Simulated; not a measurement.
Species: Fr LXXVI. Configuration: [Ne] 3s2.

Method: scalar-relativistic Kohn-Sham, PBE, spin-unpolarised, spherical densities, point nucleus; computed with a radial shooting solver on a logarithmic mesh with Libxc functionals.

Energy parts (eV):
| part | energy |
|---|---|
| total | -454168.70 |
| kinetic | 548523.15 |
| electron-nucleus | -1029360.92 |
| Hartree | 31550.45 |
| exchange-correlation | -4881.38 |

Orbitals (lengths in bohr, moments of r in powers of bohr):
orbital  occ.  eigenvalue (eV)       <r^4>      <r>      <r^2>
1s          2        -108610.9   2.606e-07  0.01478  0.0003046
2s          2        -25380.31  0.00003454  0.06141   0.004473
2p          6        -22543.63  0.00002927  0.05626   0.003862
3s          2        -10395.26   0.0009225   0.1482    0.02508
3p          0        -9571.799   0.0009689   0.1479    0.02530
4s          0        -5581.132    0.009968   0.2749    0.08520

The highest occupied level is 3s at -10395.3 eV. The density falls to 0.001 e/bohr^3 at r = 0.44 bohr. Summed over all electrons, <r^2> = 0.08290 bohr^2, which gives a Langevin (diamagnetic) susceptibility term of -0.0657 x 10^-6 cm^3/mol. For comparison, the ionisation energy in NIST's Atomic Spectra Database is 10420 eV (theoretical). In exact Kohn-Sham theory the highest level is minus the ionisation energy, but local and semilocal functionals leave it too shallow, through self-interaction and a potential that decays too fast; potentials with the right tail come closer.

Beside tabulated values, note that scalar-relativistic runs lack spin-orbit coupling.

Time and hardware: the run behind this took 0.07 s (wall time) on one thread (processor not recorded).
